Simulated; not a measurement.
The numbers below are computed, except where a source is named.
The magnesium ion Mg+, 11 electrons, occupied as [Ne] 3s1. Code: a radial shooting solver on a logarithmic mesh with Libxc functionals. Model: Dirac Kohn-Sham, B86b exchange with PBE correlation, spin-unpolarised, spherical densities, finite nucleus; Fermi nuclear charge, rms radius 3.057 fm.

Radial electron density D(r) = 4 pi r^2 rho(r):

r (bohr)  D(r) (e/bohr)
0.004741         0.2831
0.006075         0.4493
0.007848         0.7171
0.01006           1.115
0.01299           1.730
0.01678           2.630
0.0215            3.850
0.02778           5.518
0.0356            7.505
0.04598           9.765
0.05892           11.79
0.07612           13.14
0.09754           13.19
0.126             11.76
0.1628            9.464
0.2086            7.719
0.2694            7.640
0.3452            9.183
0.446             10.85
0.5715            10.72
0.7382            8.323
0.946             5.004
1.222             2.251
1.579            0.8984
2.023            0.5234
2.613            0.4201
3.348            0.2718
4.325            0.1073
5.543           0.02466
7.16           0.002590
9.175         0.0001202

D(r) has 2 maxima, at r = 0.0872, 0.499 bohr, and minima at 0.239 bohr, inside which lie 2.21 electrons.

Time and hardware: the calculation behind this took 0.07 s of wall time on one thread (processor not recorded).
